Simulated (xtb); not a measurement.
CHF, singlet, from a rough starting geometry.

xtb was given this input:
```
$ xtb mol.xyz --gfn 2 --opt vtight --json

# file mol.xyz
3

C     -0.10561352     0.47276117     0.01570098
F      1.01604453    -0.20597143     0.04752976
H     -0.91909792    -0.24207079    -0.01586517
```

### Question
Predict the total energy at the end of the optimisation from GFN2-xTB (xtb 6.7.1).

### Answer
-7.225665 Ha

### Question
Estimate the HOMO-LUMO gap that GFN2-xTB returns for this input.

### Answer
1.44 eV
